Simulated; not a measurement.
`[F][Zn][Br]` + HCl → `[Cl][Zn][Br]` + H–F at 298.15 K and 1 bar (ligand exchange at a Zn–F bond).

Gas-phase electronic energies from the program, PBE0-D4/def2-TZVP geometries. CCSD(T)/CBS adds triple-zeta CCSD(T) − MP2 to the extrapolated MP2 energy (def2 sets, frozen cores). This one scheme is used for every species. For Br outer-core shells are correlated without core-valence functions, which leaves a few kJ/mol of doubt a bond. Scalar relativity is left out up to krypton.

```csv
species,CCSD(T)/CBS energy (Eh),H − E (kJ/mol),S (J/(mol·K))
`[F][Zn][Br]`,-4451.58211,21.1,282.4
HCl,-460.38127,26.6,186.8
`[Cl][Zn][Br]`,-4811.59312,20.0,294.1
H–F,-100.39570,33.5,173.6
```

H − E and S are ideal-gas, rigid-rotor, harmonic terms from PBE0-D4/def2-TZVP. 1 Eh = 2625.50 kJ/mol, R = 8.31446 J/(mol·K).

Task: By hand: ΔE, ΔH, ΔS and ΔG.

Result: ΔE = (-4811.59312) + (-100.39570) − (-4451.58211) − (-460.38127) = -0.02544 Eh = -66.8 kJ/mol. Δ(H − E) = 20.0 + 33.5 − 21.1 − 26.6 = 5.8, so ΔH = -61.0 kJ/mol. ΔS = 294.1 + 173.6 − 282.4 − 186.8 = -1.5 J/(mol·K). ΔG = -61.0 − 298.15 × (-1.5)/1000 = -60.6 kJ/mol.

Task: By hand: the equilibrium constant, and the temperature at which ΔG would vanish if ΔH and ΔS stayed fixed.

Result: log₁₀ K = −ΔG/(RT ln 10) = 10.6. ΔG = 0 at ΔH/ΔS = 40667 K, far beyond where these terms or the molecules hold.

The number of gas molecules stays the same, so ΔS is small and ΔH decides. A doubt of 5 kJ/mol in ΔE shifts log₁₀ K by 0.9 here. These are equilibria of isolated gas molecules and say nothing of rates. Largest T1 diagnostic: 0.014 (customary marks: 0.02 for closed shells, 0.045 for open ones).

Wall-clock times of runs on species here (2 to 3 atoms): PBE0-D4/def2-TZVP relaxation (4 runs), 0.65 to 8 s each; PBE0-D4/def2-TZVP vibrational analysis (4 runs), 1.2 to 23 s each. They ran on 2 to 4 threads of Arm Neoverse V1 or Arm Neoverse V2 (where recorded). Some hosts were shared, so the times are rough. The program was a development build.
